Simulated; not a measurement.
Se3+, 31 electrons, occupied as [Ar] 3d10 4s2 4p1 (the NIST ground configuration).

All-electron calculation, scalar-relativistic Kohn-Sham, SOGGA, spin-polarised, spherical densities, finite nucleus; open shells are filled with parallel spins first; Fermi nuclear charge, rms radius 4.14 fm. Program: a radial shooting solver on a logarithmic mesh with Libxc functionals.

Energy parts (eV):
| part | energy |
|---|---|
| total | -66008.679 |
| kinetic | 67357.881 |
| electron-nucleus | -158081.260 |
| Hartree | 27024.255 |
| exchange-correlation | -2309.555 |

Orbitals (lengths in bohr, moments of r in powers of bohr; r(max) is where P^2 peaks):
orbital	occ.	eigenvalue (eV)	r(max)
1s up	1	-12532.13	0.02882
1s down	1	-12532.06	0.02881
2s up	1	-1642.476	0.1646
2s down	1	-1642.437	0.1646
2p up	3	-1449.561	0.1317
2p down	3	-1449.493	0.1317
3s up	1	-249.4789	0.5024
3s down	1	-249.3822	0.5025
3p up	3	-189.1253	0.5004
3p down	3	-189.0115	0.5004
3d up	5	-89.3668	0.4521
3d down	5	-89.1967	0.4520
4s up	1	-49.8428	1.452
4s down	1	-48.4450	1.443
4p up	1	-36.9503	1.642
4p down	0	-35.5078	1.634
4d up	0	-19.8531	2.253
4d down	0	-18.6603	2.305
5s up	0	-18.4194	3.477

The highest occupied level is 4p up at -36.950 eV. The electron density at the nucleus is 4.022e+04 e/bohr^3 (large components only). For comparison, the ionisation energy in NIST's Atomic Spectra Database is 42.947 eV (measured). In exact Kohn-Sham theory the highest level is minus the ionisation energy, but local and semilocal functionals leave it too shallow, through self-interaction and a potential that decays too fast; potentials with the right tail come closer. Spin moment in Bohr magnetons: 1. The density falls to 0.001 e/bohr^3 at r = 3.27 bohr. The spin density at the nucleus is -0.7098 e/bohr^3 (1s -0.1349, 2s 0.0434, 3s -0.0107, 4s -0.6076).

The run behind this needed 0.2 s of wall time on one thread (processor not recorded).
